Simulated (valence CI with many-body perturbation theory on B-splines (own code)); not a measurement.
**Valence orbitals of Mt¹⁰²⁺**

Level of theory: relativistic CI+MBPT: five valence electrons over a frozen Dirac-Fock core [He], radial functions for each j: 9 s, 9 p, 8 d, 6 f, 3 g, 1 h, with the one-electron correlation potential Σ1, the two-electron term Σ2, the three-electron term Σ3, Breit, model QED; selected CI, second order for the rest (own B-spline code, finite nucleus).

No measured spectrum was set against this ion. As an estimate, large intervals hold to a few tenths of a per cent, small ones and those within an open d or f shell to about a per cent. Among the levels kept, up to 1600 cm⁻¹ of a level comes from second order outside the variational space, and about a tenth of that is noise between levels of different J, which matters for small intervals.

These are the spectroscopic orbitals of the CI (the correlating ones are not listed), shaped by the core and the other valence electrons. h is the expectation value of the core's Dirac-Fock operator, without the valence repulsion; Σ1 is computed up to l = 3 at one energy for each symmetry, that of its lowest orbital but kept below the first core excitation, so for empty shells it is not the orbital's own correlation shift; Breit and QED include the response of the core.

| Orbital | h (hartree) | Σ1 (cm⁻¹) | Breit (cm⁻¹) | QED (cm⁻¹) | ⟨r⟩ (bohr) |
| --- | --- | --- | --- | --- | --- |
| 2s1/2 | -1877.2 | -2461 | 530009 | 772200 | 0.04154 |
| 3s1/2 | -785.9 | -678 | 139206 | 214256 | 0.1023 |
| 4s1/2 | -423.44 | -269 | 52628 | 84974 | 0.1926 |
| 5s1/2 | -263.12 | -132 | 25582 | 41698 | 0.3119 |
| 2p1/2 | -1865.7 | -9851 | 1110673 | 177744 | 0.03239 |
| 3p1/2 | -782.93 | -2421 | 270963 | 37001 | 0.09371 |
| 4p1/2 | -422.29 | -935 | 97701 | 13974 | 0.1843 |
| 5p1/2 | -262.57 | -454 | 47042 | 6740 | 0.3040 |
| 2p3/2 | -1492.4 | -2382 | 199426 | 143446 | 0.04451 |
| 3p3/2 | -671.72 | -625 | 60937 | 38274 | 0.1116 |
| 4p3/2 | -376.36 | -251 | 39475 | 15462 | 0.2085 |
| 5p3/2 | -239.51 | -125 | 19975 | 7731 | 0.3344 |
| 3d3/2 | -670.63 | -245 | 7293 | 3020 | 0.09328 |
| 4d3/2 | -375.9 | -113 | 4110 | 2185 | 0.1905 |
| 5d3/2 | -239.28 | -59.6 | 1835 | 1298 | 0.3168 |
| 3d5/2 | -646.59 | -160 | 2000 | 11224 | 0.09847 |
| 4d5/2 | -365.62 | -72.4 | 1148 | 5476 | 0.1969 |
| 5d5/2 | -234.01 | -38.1 | 566 | 2956 | 0.3246 |
| 4f5/2 | -365.49 | -15.4 | 37.8 | -1070 | 0.1685 |
| 5f5/2 | -233.95 | -9.0 | 31.8 | -488 | 0.2964 |
| 4f7/2 | -360.75 | -13.0 | 11.5 | 1123 | 0.1719 |
| 5f7/2 | -231.5 | -7.5 | 9.8 | 633 | 0.3003 |
| 5g7/2 | -231.49 |  | 0.1 | -373 | 0.2616 |
| 5g9/2 | -230.06 |  | 0.0 | 298 | 0.2642 |

Among the shells of the start configuration 2s2 2p3, Σ1 is largest in size for 2p1/2, where it is 0.0024 % of h.

Lowest root of each symmetry, sizes in configuration state functions:

```tsv
J	Parity	Roots	Reference	Variational	Second order	Change by selected CI (cm⁻¹)	Change by second order (cm⁻¹)
1/2	even	14	56	39996	105328	-83453	-88
3/2	even	17	77	40000	256779	-85546	-745
5/2	even	13	67	40000	291915	-73267	-725
7/2	even	5	35	39976	186605	-62038	-345
9/2	even	2	16	30834	93692	-58483	-16
1/2	odd	13	66	39995	111014	-68318	-121
3/2	odd	18	100	39998	262064	-90581	-326
5/2	odd	11	85	39998	287375	-63457	-770
7/2	odd	6	54	40000	250873	-78339	-219
9/2	odd	2	22	39993	144922	-51659	-14
```

Run time: the run behind this took 2.8 min of wall time on one thread of Arm Neoverse V1. The host was shared, so the time is rough.
